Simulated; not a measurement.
`C[Si](C)(C)[Si](C)(C)[Si](C)(C)[Si](C)(C)[Si](C)(C)[Si](C)(C)C`, 62 atoms. Hardware: 2 threads of AMD EPYC 7R13 on a shared host and a share (18 GiB) of an NVIDIA H100 80GB HBM3.

Single mean-field runs in def2-SVP, def2-TZVP are fitted with def2-universal-jkfit.

(1) How many basis functions does each of these runs have, and roughly what does it cost? PBE-D4/def2-SVP, charge 0 singlet, relaxation, 6 steps; PBE-D4/def2-TZVP, charge 0 triplet at the geometry of the charge 0 singlet, energy, from earlier orbitals; PBE0-D4/def2-TZVP, charge 0 singlet, energy, from earlier orbitals; PBE-D4/def2-SVP, charge 0 singlet, energy, from earlier orbitals; PBE0-D4/def2-SVP, charge 0 singlet, energy, from earlier orbitals; PBE-D4/def2-TZVP, charge 0 singlet, energy and forces, from earlier orbitals; PBE0-D4/def2-TZVP, charge 1 doublet at the geometry of the charge 0 singlet, energy; PBE0-D4/def2-TZVP, charge -1 doublet at the geometry of the charge 0 singlet, energy; PBE-D4/def2-TZVP, charge -1 doublet at the geometry of the charge 0 singlet, energy, from earlier orbitals; PBE0-D4/def2-TZVP, charge 0 triplet at the geometry of the charge 0 singlet, energy; r2SCAN-D4/def2-TZVP, charge 0 singlet, energy, from earlier orbitals; PBE-D4/def2-TZVP, charge 1 doublet at the geometry of the charge 0 singlet, energy, from earlier orbitals.

Answers

(1) Other jobs shared the machine, so times can vary by a factor of up to 3.

| run | functions | fitting or Cholesky vectors | wall time | peak host memory (GiB) |
| --- | --- | --- | --- | --- |
| PBE-D4/def2-SVP, charge 0 singlet, energy, from earlier orbitals | 514 | 2574 | 4.2 s | 0.97 |
| PBE0-D4/def2-SVP, charge 0 singlet, energy, from earlier orbitals | 514 | 2574 | 4.7 s | 1 |
| PBE0-D4/def2-TZVP, charge 0 singlet, energy, from earlier orbitals | 908 | 2574 | 6 s | 1.1 |
| PBE-D4/def2-TZVP, charge 0 singlet, energy and forces, from earlier orbitals | 908 | 2574 | 9 s | 1.1 |
| r2SCAN-D4/def2-TZVP, charge 0 singlet, energy, from earlier orbitals | 908 | 2574 | 9.5 s | 1.2 |
| PBE-D4/def2-TZVP, charge 1 doublet at the geometry of the charge 0 singlet, energy, from earlier orbitals | 908 | 2574 | 10 s | 1.3 |
| PBE0-D4/def2-TZVP, charge 1 doublet at the geometry of the charge 0 singlet, energy | 908 | 2574 | 11 s | 1.5 |
| PBE-D4/def2-TZVP, charge 0 triplet at the geometry of the charge 0 singlet, energy, from earlier orbitals | 908 | 2574 | 12 s | 1.6 |
| PBE0-D4/def2-TZVP, charge 0 triplet at the geometry of the charge 0 singlet, energy | 908 | 2574 | 16 s | 1.6 |
| PBE-D4/def2-TZVP, charge -1 doublet at the geometry of the charge 0 singlet, energy, from earlier orbitals | 908 | 2574 | 20 s | 1.6 |
| PBE0-D4/def2-TZVP, charge -1 doublet at the geometry of the charge 0 singlet, energy | 908 | 2574 | 27 s | 1.6 |
| PBE-D4/def2-SVP, charge 0 singlet, relaxation, 6 steps | 514 | 2574 | 28 s | 1 |
